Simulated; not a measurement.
Reactions of C$_{2}$H$_{4}$F$_{2}$, SMILES `CC(F)F`.

Calculated with an electronic-structure code (gas phase, PBE0-D4/def2-TZVP geometries, no zero-point term in ΔE). CCSD(T)/CBS is the MP2 limit (def2-TZVPP, def2-QZVPP) plus CCSD(T) − MP2 in def2-TZVPP, frozen cores. This one scheme is used for every species, atoms too. Functionals use def2-TZVPP. No spin–orbit coupling; open shells (•) take unrestricted orbitals. One conformer a species, not always the lowest.

| reaction | PBE0-D4 (eV) |
| --- | --- |
| `CC(F)F` → `C[C](F)F`• + H• | 4.45 |
| `CC(F)F` → `FCCF` | 0.56 |
| `CC(F)F` + `[CH3]`• → `[CH2]C(F)F`• + CH₄ | -0.03 |
| `CC(F)F` + `C1CO1` → `CC1CO1` + difluoromethane | 0.10 |
| `CC(F)F` + `OC(F)(F)F` → `FC(F)OC(F)(F)F` + CH₄ | 0.31 |
| `CC(F)F` + `N=CO` → `CC(F)OC=N` + H–F | 0.13 |
| `CC(F)F` → fluoromethane + `[CH]F` | 4.74 |
| `CC(F)F` → difluoromethane + `[CH2]` (triplet) | 4.79 |
| `CC(F)F` + `[CH3]`• → `C[C](F)F`• + CH₄ | -0.30 |
| `CC(F)F` + `C[CH2][Al]([OH])[SH]` → `C[CH2][Al]([SH])[O]C` + difluoromethane | 0.89 |

Problem. Give the CCSD(T)/CBS values in the same order. (Best estimate.)

Solution. Computed: 4.72, 0.55, 0.02, 0.10, 0.34, 0.02, 4.47, 4.82, -0.18, 0.93 eV.

Largest T1 diagnostic: 0.018, for `[CH]F`.

Wall-clock times of runs on species here: PBE0-D4/def2-TZVP vibrational analysis (16 runs), 1.2 s to 3.2 min each. They ran on 2 to 4 threads of AMD EPYC 7R13 or Arm Neoverse V2 (where recorded), plus one NVIDIA H100 GPU for one of the runs. Some shared hosts and GPUs; development build.
